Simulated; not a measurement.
## Worked example: C2H6O2Si + SiH3(SbH2) → C2H8O2Si2 + SbH3

Gas-phase species: C2H6O2Si `C=C[SiH](O)O`, singlet; SiH3(SbH2), singlet; C2H8O2Si2 `C=C[Si](O)(O)[SiH3]`, singlet; SbH3 (stibine) `[SbH3]`, singlet. The partners trade H for SiH3: Si–H and Sb–SiH3 bonds give way to Si–SiH3 and Sb–H.

Shapes, held fixed at every level: PBE0-D4/def2-TZVP. Flexible molecules stand in one conformer, not always the lowest. Programs: an electronic-structure code. Electronic energies: no zero-point or thermal term.

At CCSD(T)/def2-TZVPP; 1 Eh = 2625.50 kJ/mol:

```
   species  energy (Eh)
  C2H6O2Si  -519.086701
SiH3(SbH2)  -531.635245
 C2H8O2Si2  -809.337557
      SbH3  -241.368975
```

Q: Work out ΔE of the reaction at this level.

A: 
1. Products less reactants: (-809.337557) + (-241.368975) − [(-519.086701) + (-531.635245)] = 0.015414 Eh = +40.5 kJ/mol.

Other levels give +34.1 (PBE-D4/def2-TZVPP) to +44.7 kJ/mol (B2PLYP/def2-TZVPP). No measured value is set beside it here. For atoms past krypton def2 sets carry core potentials with scalar relativity. Outer-core shells of Sb are correlated, in sets that cover them unevenly.

Cost: 27 timed runs behind this (inputs of 4 to 14 atoms) took 0.4 s to 2.3 min of wall time each (median 6.5 s), on 2 to 4 threads of AMD EPYC 7R13 or Arm Neoverse V2 (where recorded), plus one NVIDIA H100 GPU for 6 of the runs. Some hosts and some GPUs were shared, and the program was a development build.
